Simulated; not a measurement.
**A barrier at the coupled-cluster level**

Start structure (CH5ClGeO, closed shell), relaxed at PBE0-D4/def2-TZVP:

```tsv
atom	x (Å)	y (Å)	z (Å)
Ge1	-0.2911	-0.6750	1.1464
Cl2	1.4356	0.1944	2.1011
O3	-0.0196	-0.6943	-0.5936
C4	0.1543	0.5273	-1.2795
H5	1.0729	1.0371	-0.9695
H6	-0.4072	-2.1361	1.5722
H7	-1.4772	0.2362	1.4946
H8	-0.6924	1.2087	-1.1268
H9	0.2249	0.3018	-2.3451
```

The step: CH₅ClGeO ([CH3][O][GeH2][Cl]) → CH₄GeO ([CH2]1[O][GeH2]1) + HCl; bonds formed: Ge1–C4, Cl2–H5; bonds broken: Ge1–Cl2, C4–H5. Program: an electronic-structure code. Basis: def2-TZVPP and def2-QZVPP. Cores are frozen in the correlated methods. Filled d shells of the heavier atoms are correlated. The def2 sets are not built for correlating such inner shells, so the correlated values are less sure here. Extrapolation: Hartree–Fock as exp(−7.88 √X), correlation as X^−2.97. Energies below are by CCSD(T) at an estimated basis limit (MP2 extrapolated from triple and quadruple zeta, plus CCSD(T) − MP2 in triple zeta).

(1) What are the electronic barrier and the energy of the step, from the start structure to the end structure? (To be estimated.)

No T1 diagnostic of these runs exceeds 0.014.

Answers

(1) The calculation gives: Barrier 3.418 eV; step energy 2.633 eV (uphill); reverse barrier, their difference, 0.785 eV. Barrier and step energy count from the start structure, the reverse barrier from the end structure.

The saddle point: One imaginary mode of 1109i cm⁻¹.
```json
{"pair": "Ge1–C4", "start (Å)": "2.74", "saddle (Å)": "2.01", "end (Å)": "1.92"}
{"pair": "Cl2–H5", "start (Å)": "3.20", "saddle (Å)": "1.59", "end (Å)": "1.29"}
{"pair": "Ge1–Cl2", "start (Å)": "2.16", "saddle (Å)": "2.78", "end (Å)": "3.91"}
{"pair": "C4–H5", "start (Å)": "1.10", "saddle (Å)": "1.53", "end (Å)": "2.36"}
```

Zero-point energy (harmonic, PBE0-D4): ZPE is 1.618 eV at the start and 1.423 eV at the saddle, so the barrier goes from 3.418 to 3.224 eV.

Labels in which every atom is bracketed show which atoms are joined, not bond orders.

For scale, one of the runs: CCSD(T)/def2-TZVPP, 222 basis functions (an equivalent command: `dft run in.yaml --threads 4`). The run took 2.2 min on 4 CPU threads (shared host), with 3.5 GiB of host memory at its peak.
